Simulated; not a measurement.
Results of a calculation; reference values are marked as such.
Species: the darmstadtium ion Ds0.5+. Configuration: [Hg] 5f14 6p(up 3, down 2.5) 6d9 7s1 (fractional occupations, a model configuration). Code: a radial shooting solver on a logarithmic mesh with Libxc functionals. Model: scalar-relativistic Kohn-Sham, PBE, spin-polarised, spherical densities, point nucleus; open shells are filled with parallel spins first (spin-orbit coupling, left out, can overturn this in heavy ions).

Unscreened Slater integrals over Kohn-Sham orbitals (cm^-1). They are taken over the spin-up orbitals.

integral,value
"F0(6d,6d)",107110
"F2(6d,6d)",56045
"F4(6d,6d)",37168
"F0(6d,7s)",88354
"G2(6d,7s)",32373
"F0(6d,6p)",125490
"F2(6d,6p)",59810
"G1(6d,6p)",65942
"G3(6d,6p)",41384
"F0(6d,5f)",135920
"F2(6d,5f)",38848
"F4(6d,5f)",19054
"G1(6d,5f)",13315
"G3(6d,5f)",11808
"G5(6d,5f)",9478.5
"F0(7s,7s)",78770
"F0(7s,6p)",96227
"G1(7s,6p)",10917
"F0(7s,5f)",100840
"G3(7s,5f)",4148.6
"F0(6p,6p)",160970
"F2(6p,6p)",88159
"F0(6p,5f)",188730
"F2(6p,5f)",76552
"G2(6p,5f)",37743
"G4(6p,5f)",29902
"F0(5f,5f)",263620
"F2(5f,5f)",134180
"F4(5f,5f)",89363
"F6(5f,5f)",66368

Derived for the open shells (J is the average intra-shell exchange parameter used in DFT+U). 6p: J = F2/5 = 17630 cm^-1. 6d: Racah B = F2/49 - 5 F4/441 = 722.4 cm^-1, C = 35 F4/441 = 2950 cm^-1, C/B = 4.08, F4/F2 = 0.663, J = (F2 + F4)/14 = 6658 cm^-1.

Timing: the calculation behind this took 0.4 s (wall time) on one thread (processor not recorded).
